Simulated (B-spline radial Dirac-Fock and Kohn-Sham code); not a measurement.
The computed values come from a B-spline atomic structure program: Dirac-Fock energy differences between relaxed states, corrected for Breit and QED terms. Free neutral atoms.

Question: Order these X-ray lines by photon energy, lowest first.
A. Fr Lβ1
B. Hg Lβ2
C. Rh Kα1
D. Os Lβ2
E. Pb Lα2
F. Cf Lβ6

Answer: E (10448.0 eV), D (10591.9 eV), B (11921.7 eV), A (14768.7 eV), F (18084.7 eV), C (20214.3 eV).
